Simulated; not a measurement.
Valence configurations of Po I. All-electron calculation, Dirac Kohn-Sham, PBE, spin-unpolarised, spherical densities, finite nucleus; open shells fill j = l - 1/2 first; Fermi nuclear charge, rms radius 5.5628 fm. Program: a radial shooting solver on a logarithmic mesh with Libxc functionals. Energies are relative to [Hg] 6p4; eigenvalues in eV.

| valence | E (eV) | e(4f5/2) | e(4f7/2) | e(5d3/2) | e(5d5/2) | e(6p1/2) |
|---|---|---|---|---|---|---|
| [Hg] 6p4 | 0.000 | -175.21 | -169.23 | -34.586 | -31.152 | -7.121 |
| [Xe] 4f14 5d10 6s1.5 6p4.5 | 5.893 | -176.20 | -170.22 | -35.505 | -32.059 | -7.575 |
| [Xe] 4f14 5d10 6s1 6p5 | 11.892 | -177.17 | -171.19 | -36.397 | -32.939 | -8.011 |
| [Xe] 4f14 5d9 6s2 6p5 | 28.198 | -181.64 | -175.66 | -39.318 | -35.742 | -8.523 |
| [Xe] 4f14 5d8 6s2 6p6 | 59.964 | -188.12 | -182.13 | -43.974 | -40.256 | -9.879 |
| [Xe] 4f13 5d10 6s2 6p5 | 174.31 | -196.18 | -190.04 | -41.449 | -37.674 | -8.601 |

NIST lists [Hg] 6p4 as the ground configuration; this level of theory agrees among the configurations tried. The energies are those of spherical spin-averaged densities, not of single terms.

Time and hardware: 6 timed runs behind this needed 0.24 to 0.27 s of wall time each (median 0.25 s), on one thread (processor not recorded).
